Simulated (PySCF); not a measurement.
Ac⁷³⁺: ionisation energy

Ac⁷³⁺ [Ne] 3s2 3p4 (3P) → Ac⁷⁴⁺ [Ne] 3s2 3p3 (4S), as a difference of total energies. Computed with PySCF 2.14 in an uncontracted even-tempered set (17 s from 23 bohr⁻², ratio 2.5; 13 p from 30 bohr⁻², ratio 2.5; 4 d from 120 bohr⁻², ratio 2.7; 4 f from 180 bohr⁻², ratio 2.7), with scalar relativity by spin-free X2C-1e. Correlated levels: outer shells: 1s2 frozen; virtual orbitals above 40 to 60 times the deepest correlated orbital energy dropped. The calculations carry no spin-orbit coupling.

```tsv
method	ionisation energy (eV)
UHF	9534.4
MP2 (outer shells)	9535.8
SCS-MP2 (outer shells)	9535.8
CCSD (outer shells)	9535.8
CCSD(T) (outer shells)	9535.8
```

Spin-orbit coupling is strong in these open shells (close to jj coupling). The scalar numbers leave it out and a first-order estimate fails, so it can dominate the gap to the real levels.

The ground level that NIST lists for one species does not belong to the high-spin term computed here, so part of any gap is the choice of state.

Breit and QED terms and the two-electron picture change are absent.

For comparison: 9290 ± 90 eV (theoretical estimate listed by NIST; NIST Atomic Spectra Database, ionization energies).
